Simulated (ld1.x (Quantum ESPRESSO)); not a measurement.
## calcium (Ca): ultrasoft pseudisation with PBE, scalar-relativistic reference atom.

Ca (Z = 20), ultrasoft, made with ld1.x (Quantum ESPRESSO) 7.5 (PBE, scalar-relativistic). Core [Ne], reference 3s2 3p6 3d0 4s1 4p0 (charge +1). Waves: 3s (bound): rcut 1.60, rcutus 2.15 bohr; 4s (bound): rcut 1.60, rcutus 2.15 bohr; 3p (bound): rcut 1.70, rcutus 1.90 bohr; 4p (bound, empty): rcut 1.70, rcutus 1.90 bohr; 3d (bound, empty): rcut 1.30, rcutus 1.70 bohr; 3d channel at 4.05 Ry: rcut 1.30, rcutus 1.70 bohr; 4f channel at -0.05 Ry: rcut 1.95, rcutus 2.25 bohr. Local part: all-electron potential smoothed inside 1.35 bohr (lloc = -2). Core correction: none. Augmentation charge: PSQ, radius 1.00 bohr.

All-electron outer shells of the reference configuration (PBE, scalar-relativistic, ld1.x):

```json
{"shell": "2p", "level (eV)": "-341.75", "outermost node (bohr)": "–", "outermost maximum (bohr)": "0.25"}
{"shell": "3s", "level (eV)": "-53.99", "outermost node (bohr)": "0.45", "outermost maximum (bohr)": "0.99"}
{"shell": "3p", "level (eV)": "-34.88", "outermost node (bohr)": "0.42", "outermost maximum (bohr)": "1.04"}
{"shell": "4s", "level (eV)": "-8.96", "outermost node (bohr)": "1.42", "outermost maximum (bohr)": "3.13"}
{"shell": "3d", "level (eV)": "-8.34", "outermost node (bohr)": "–", "outermost maximum (bohr)": "1.24"}
{"shell": "4p", "level (eV)": "-5.93", "outermost node (bohr)": "1.60", "outermost maximum (bohr)": "3.83"}
```

Is a potential produced?

No. ld1.x (Quantum ESPRESSO) 7.5 stopped with "chargeps: negative rho": the spherical valence density built from the smooth waves and the augmentation charge turned negative at some radius.

Time and hardware: the run behind this lasted 0.12 s of wall time on one thread (processor not recorded).
